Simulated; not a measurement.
A set of 12 reactions (redistribution), with CCSD(T)/CBS values in kJ/mol:

```tsv
reaction	ΔE
`[F][Nb]([F])(=[S])[Cl]` + `CO[Si](C)(O)F` → `[CH3][Nb]([F])(=[S])[Cl]` + `CO[Si](O)(F)F`	13.1
`C[N](C)[Ge]([F])([F])[F]` + `FBS` → `[F][GeH]([F])[F]` + `CN(C)B(F)S`	-94.3
`[CH3][Sn]([F])([F])[SH]` + `CO[SiH2][SiH2]Cl` → `C[O][Sn]([CH3])([F])[SH]` + `F[SiH2][SiH2]Cl`	-7.4
`[NH2][Al]([OH])[Br]` + `O[SiH2][SiH3]` → `[NH2][AlH][OH]` + `O[SiH2][SiH2]Br`	65.0
`C[CH]([AlH2])[GeH3]` + `BN=C=O` → `O=C=[N][AlH2]` + `B[CH](C)[GeH3]`	-64.7
`C[Si](F)(F)[GeH3]` + `O=C=[N][Ge]([F])([F])[F]` → `C[Si](F)(F)N=C=O` + `[F][Ge]([F])([F])[GeH3]`	-109.1
`N[Si]([SiH3])(Cl)O[SiH3]` + `CC[SiH](Cl)OC` → `CC[SiH](Cl)O[SiH3]` + `CO[Si](N)([SiH3])Cl`	-2.8
`FC1BN1` + `FC([SiH3])([SiH3])[SiH3]` → `FB1NC1F` + `[SiH3]C([SiH3])[SiH3]`	-251.6
`C[Si](O)(F)Cl` + `C[CH2][AlH][TeH]` → `O[Si](F)(Cl)[TeH]` + `C[CH2][AlH][CH3]`	101.5
`[OH][GeH]([OH])[O][SiH3]` + `C[CH](F)[ZnH]` → `F[CH]([SiH3])[ZnH]` + `C[O][GeH]([OH])[OH]`	174.0
`B[Se][AlH][CH3]` + `CBS` → `[CH3][AlH][BH]S` + `B[Se]C`	201.2
`F[SiH2][AlH][Cl]` + `C[SiH2][SiH2]Cl` → `C[SiH2][SiH2][SiH2]F` + `[Cl][AlH][Cl]`	-84.0
```

Isolated molecules relaxed with PBE0-D4/def2-TZVP; ΔE leaves out vibrations. CCSD(T)/CBS adds triple-zeta CCSD(T) − MP2 to the extrapolated MP2 energy (def2 sets, frozen cores). This one scheme is used for every species. DFT in def2-TZVPP. B3LYP here is the variant with VWN-RPA as its local correlation; programs differ in this. Elements past krypton have def2 core potentials. For Br, Ge, Nb, Se, Sn, Te outer-core shells are correlated without core-valence functions, which leaves a few kJ/mol of doubt a bond. Scalar relativity is left out up to krypton. One conformer a species, not always the lowest. Close contacts that the SMILES don't draw, and that count in the energies: H···Al 1.94 Å in `B[Se][AlH][CH3]`.

(1) Give the mean, mean absolute and largest difference (level minus CCSD(T)/CBS, kJ/mol) for: PBE-D4, r2SCAN-D4, B3LYP-D4, ωB97M-V, PBE, r2SCAN, B3LYP, HF/def2-TZVPP, SCS-MP2/def2-TZVPP, CCSD/def2-TZVPP, HF/def2-QZVPP, HF/CBS(def2), MP2/CBS(def2), CCSD/CBS(def2). (An estimate is asked.)

The largest T1 diagnostic in the set is 0.023, for `[F][Nb]([F])(=[S])[Cl]` (customary mark 0.02).

CCSD(T)/CBS is a level of theory with its own doubt, and the functionals carry their triple-zeta basis error, so these figures describe this set and don't rank the functionals.

## Answers

(1) The calculation gave: 
```csv
level,mean,mean absolute,largest
PBE-D4,1.0,9.3,28.2
r2SCAN-D4,1.2,4.6,18.3
B3LYP-D4,0.0,6.7,16.1
ωB97M-V,0.6,3.8,14.3
PBE,1.1,9.6,28.2
r2SCAN,1.3,4.6,18.2
B3LYP,0.2,7.3,-16.7
HF/def2-TZVPP,1.4,7.2,-18.3
SCS-MP2/def2-TZVPP,0.4,2.7,-7.3
CCSD/def2-TZVPP,0.2,3.2,-8.7
HF/def2-QZVPP,1.2,7.4,-18.4
HF/CBS(def2),1.1,7.5,-18.4
MP2/CBS(def2),-0.6,3.9,-12.6
CCSD/CBS(def2),-0.3,1.6,-4.5
```

Wall times of runs on species here (4 to 15 atoms): PBE-D4/def2-TZVPP single point (48 runs), 0.7 to 16 s each on 2 to 4 threads, plus one NVIDIA H100 GPU for 10 of the runs; r2SCAN-D4/def2-TZVPP single point (48 runs), 1.1 to 30 s each on 2 to 4 threads, plus one NVIDIA H100 GPU for 10 of the runs; CCSD(T)/def2-QZVPP single point (6 runs), 4.5 s to 3.1 min each on 2 to 4 threads, plus one NVIDIA H100 GPU for 4 of the runs; PBE0-D4/def2-TZVP vibrational analysis (32 runs), 11 s to 7.8 min each on 2 to 4 threads, plus one NVIDIA H100 GPU for 2 of the runs. They ran on various AMD EPYC, Arm Neoverse and Intel Xeon processors (where recorded). Some hosts and some GPUs were shared, and the program was a development build.
